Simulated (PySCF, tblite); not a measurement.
Problem. Write Cartesian coordinates for `CC#C[P@@](=O)(O)CC` as optimised with GFN2-xTB.

Solution. 
```xyz
17
C5H9O2P angstrom
C      3.221    0.794    0.514
C      1.934    0.422   -0.022
C      0.865    0.085   -0.459
P     -0.709   -0.311   -1.171
O     -1.253    0.714   -2.069
O     -0.448   -1.703   -1.948
C     -1.759   -0.811    0.241
C     -1.968    0.391    1.146
H      3.495    1.788    0.161
H      3.183    0.804    1.603
H      3.976    0.079    0.191
H     -0.508   -1.526   -2.889
H     -1.282   -1.636    0.770
H     -2.706   -1.162   -0.174
H     -1.012    0.742    1.532
H     -2.421    1.201    0.578
H     -2.615    0.143    1.985
```

Orientation and origin are arbitrary. Atoms count from 1 in this order. P4 (phosphoryl phosphorus) is distorted tetrahedral (angles from 103.2° to 116.8°). Of the pairs four or more bonds apart, C3···H15 is among the closest relative to their van der Waals radii: 2.81 Å, 97 % of the sum of Bondi's values. The 3 C–C bonds span 1.203 Å (C2≡C3, drawn triple) to 1.519 Å (C7–C8, drawn single), a spread of 0.316 Å. The C–P distances run from 1.773 Å (C3–P4, drawn single) to 1.829 Å (P4–C7, drawn single), a spread of 0.056 Å.

Bonds between heavy atoms (Å): C1–C2 1.443, C2≡C3 1.203, C3–P4 1.773, P4=O5 1.467, P4–O6 1.615, P4–C7 1.829, C7–C8 1.519.

Structure optimised with GFN2-xTB, isolated species.

Point group: C1 (no symmetry element, even within 0.4 Å). Its lowest GFN2-xTB frequency is 14 cm⁻¹, too small to tell a flat minimum from a shallow saddle. One conformer, not necessarily the lowest (C3–P4–O6–H -111°, C3–P4–C7–C8 66°).

All values are computed, not measured.

Timing: one of the runs behind this, the PBE0/pcSseg-1 NMR shielding run (17 atoms in its input), took 1.7 min (wall time) on one thread (processor not recorded).
